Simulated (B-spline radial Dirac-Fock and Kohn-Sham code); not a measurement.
# X-ray scattering factor of Gd⁺

System: Gd⁺, 1s2 2s2 2p6 3s2 3p6 3d10 4s2 4p6 4d10 4f7 5s2 5p6 5d1 6s1, inside a Watson sphere of charge -1 and radius 2 Å (a model of the Madelung potential; inside it an electron's potential energy is raised by 7.2 eV).

Input of the calculation (task.json; shells as n, l, electrons):

```json
{"items": [{
  "Z": 64,
  "q": 1,
  "cfg": [[1, 0, 2], [2, 0, 2], [2, 1, 6], [3, 0, 2], [3, 1, 6], [3, 2, 10], [4, 0, 2], [4, 1, 6], [4, 2, 10], [4, 3, 7], [5, 0, 2], [5, 1, 6], [5, 2, 1], [6, 0, 1]],
  "A": 158,
  "rrms": 5.1569,
  "watson": [-1, 2.0],
  "do": ["scatter"],
  "s": [0.0, 0.05, 0.1, 0.15, 0.2, 0.25, 0.3, 0.35, 0.4, 0.45, 0.5, 0.6, 0.7, 0.8, 0.9, 1.0, 1.1, 1.2, 1.4, 1.6, 1.8, 2.0, 2.5, 3.0, 3.5, 4.0, 5.0, 6.0],
  "pz": [0, 0.1, 0.14, 0.21, 0.29, 0.42, 0.61, 0.87, 1.2, 1.8, 2.6, 3.7, 5.3, 7.6, 11.0, 16.0, 22.0, 32.0, 46.0, 66.0, 94.0],
  "hv_scatter": [1000, 5000, 10000, 20000, 30000, 100000, 500000, 1000000]
}]}
```

Launch: `python xray_run.py task.json out`

Method: relativistic Hartree-Fock (Dirac-Fock) wave functions, averaged over the configuration. Computed with a radial atomic solver. f₀ is the Fourier transform of the spherical electron density, S the Waller-Hartree incoherent function, and s = sin θ/λ. The electron scattering factor follows from the Mott-Bethe formula f_e = 0.023934 Å⁻¹·(Z − f₀)/s².

```tsv
s (Å⁻¹)	f₀	S	f_e (Å)
0	63.000	0.000	–
0.05	61.863	1.442	20.457
0.1	59.230	3.943	11.417
0.15	56.043	6.524	8.465
0.2	52.643	9.097	6.796
0.25	49.223	11.534	5.659
0.3	45.949	13.829	4.800
0.35	42.924	15.984	4.118
0.4	40.180	17.976	3.563
0.45	37.705	19.787	3.108
0.5	35.463	21.425	2.732
0.6	31.535	24.312	2.158
0.7	28.188	26.877	1.749
0.8	25.332	29.239	1.446
0.9	22.937	31.438	1.213
1	20.968	33.495	1.030
1.1	19.369	35.417	0.883
1.2	18.070	37.201	0.763
1.4	16.072	40.321	0.585
1.6	14.478	42.848	0.463
1.8	13.023	44.885	0.377
2	11.631	46.566	0.313
2.5	8.611	49.825	0.212
3	6.610	52.259	0.153
3.5	5.487	54.149	0.114
4	4.830	55.647	0.089
5	3.897	57.830	0.058
6	3.056	59.264	0.041
```

f₀ starts at the number of electrons, 63, and has fallen to half at s ≈ 0.60 Å⁻¹. The sum of ⟨r²⟩ over the electrons is 67.08 bohr². For an ion f_e diverges as s goes to zero, because of the net charge.
